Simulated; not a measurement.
Spin states of [boroxine]+, started from a rough parent molecule geometry. Each multiplicity (2, 4) was relaxed separately from this start (or a copy with other small noise):

```xyz
9

B     -0.6562     1.1621     0.2629
O     -1.3229     0.0188     0.1978
B     -0.7252    -1.1353    -0.0206
O      0.6353    -1.1859    -0.2662
B      1.3325    -0.0166    -0.2559
O      0.7061     1.1437    -0.0012
H     -1.1458     2.2077     0.4782
H     -1.3209    -2.1719     0.0182
H      2.4972    -0.0226    -0.4133
```

Charge 1. Energies are electronic, without zero-point terms. Only these multiplicities were tried. The multiplicity alone is fixed; the spatial state is the one that the search reached.

Results with PBE/def2-TZVP (unrestricted):

```tsv
state	ΔE (kcal/mol)	<S²>	point group	bonding	Hessian
doublet	0.0	0.75	C2v	same bonds	minimum
quartet	113.6	3.75	Cs	complex of B3H2O3 + H (closest contact B···H 3.1 Å, total charge +1)	minimum of the loosely bound pieces
```

- doublet: Distances (Å): B1–O2 1.399, B1–O6 1.399, B1–H7 1.181, O2–B3 1.361, B3–O4 1.384, B3–H8 1.221, O4–B5 1.384, B5–O6 1.361 (the first ones only); angles (°): O2–B1–O6 105.8, O2–B1–H7 127.1, O6–B1–H7 127.1, B1–O2–B3 129.3, O2–B3–O4 120.3, O2–B3–H8 120.0, O4–B3–H8 119.8, B3–O4–B5 115.0 (the first ones only).
- quartet: Distances (Å): B1–O2 1.364, B1–O6 1.384, B1–H7 1.222, O2–B3 1.394, B3–O4 1.394, O4–B5 1.364, B5–O6 1.384, B5–H9 1.222; angles (°): O2–B1–O6 119.9, O2–B1–H7 120.1, O6–B1–H7 120.0, B1–O2–B3 128.8, O2–B3–O4 106.8, B3–O4–B5 128.8, O4–B5–O6 119.9, O4–B5–H9 120.1 (the first ones only); closest contact between the pieces: B3···H8 3.08.

quartet: Which piece holds the charge and spin is not read from the run.
quartet: Distances between the pieces and their soft modes are only loosely converged.
